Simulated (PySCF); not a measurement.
# C₅H₁₄N₂Si: full NMR table

| Quantity | Value |
| --- | --- |
| Formula | C5H14N2Si |
| SMILES | CC/C(C)=N\N(C)[SiH3] |
| InChI | InChI=1S/C5H14N2Si/c1-4-5(2)6-7(3)8/h4H2,1-3,8H3/b6-5- |
| Point group of the computed structure | C1 |
| Degrees of unsaturation | 1 |
| Carbon signals | 5 |
| Proton signals | 5 |

Atoms are numbered as in `[CH3:1][CH2:2]/[C:3]([CH3:4])=[N:5]\[N:6]([CH3:7])[SiH3:8]`; H(Xn) means a hydrogen on atom n.

One averaged value for each set of equivalent atoms, no relativistic terms, isolated molecule, single conformer. GFN2-xTB structure; σ from GIAO-PBE0/pcSseg-1; PySCF 2.14.

Referencing at the same level of theory: 1H (σref 31.72), 13C (σref 186.93), 29Si (σref 349.16) against TMS; 15N (σref 267.73) against NH3.

```tsv
carbon	δC, type	δH (multiplicity)	HMBC from (2–3 bonds)	span of the C tensor (ppm)
C1	16.0, CH3	1.15 (t)	H(C2)	24
C2	27.9, CH2	2.28 (q)	H(C4), H(C1)	31
C3	141.7, C	–	H(C2), H(C4), H(C1)	177
C4	29.5, CH3	1.99 (s)	H(C2)	59
C7	52.2, CH3	3.34 (s)	H(Si8)	88
```

Other nuclei:
| atoms | nucleus | environment | δ (ppm) | σ (ppm) |
| --- | --- | --- | --- | --- |
| H(Si8) | 1H | hydrogen on a silicon bonded to N | 4.93 | 26.78 |
| Si8 | 29Si | silicon bonded to N, 3 H | -60.3 | 409.5 |
| N5 | 15N | imine nitrogen | 376.7 | -109.0 |
| N6 | 15N | nitrogen bonded to O or N | 102.3 | 165.4 |

1. Carbon types of the structure: 1 × C, 1 × CH2, 3 × CH3, leaving 3 H on heteroatoms.
2. δC 141.7: C=N carbon.
3. δC 52.2: methyl carbon bonded to N; deshielded by the electronegative neighbour.
4. δC 29.5, 16.0: methyl carbon; aliphatic region, no heteroatom directly attached.
5. δC 27.9: sp3 CH2; aliphatic region, no heteroatom directly attached.
6. δH 3.34: hydrogen on a methyl carbon bonded to N; its carbon carries N, which withdraws density.

Shifts are as computed. Against solution values, carbons near 30 ppm lie about +3 ppm off and those near 130 ppm about +5 ppm. Of 1211 compounds with measured shifts, 218 miss one by over three times the rms of a fit or turn the order of signals round; such compounds aren't used in these exercises. Experimental scales use liquid or dissolved standards, which lie at an offset from isolated NH3 (liquid NH3: subtract about 20 ppm). Unscaled 15N shifts of sp2 nitrogen come out 20 to 40 ppm too high even then. Multiplicities follow the n + 1 count of equivalent neighbours, as no J values were calculated; m marks all less simple cases, F and P coupling included.

Run time: the PBE0/pcSseg-1 NMR shielding run behind this (22 atoms in its input) took 42 s of wall time on one thread of Arm Neoverse V1, with a peak memory of 1 GiB. The host was shared, so the time is rough.
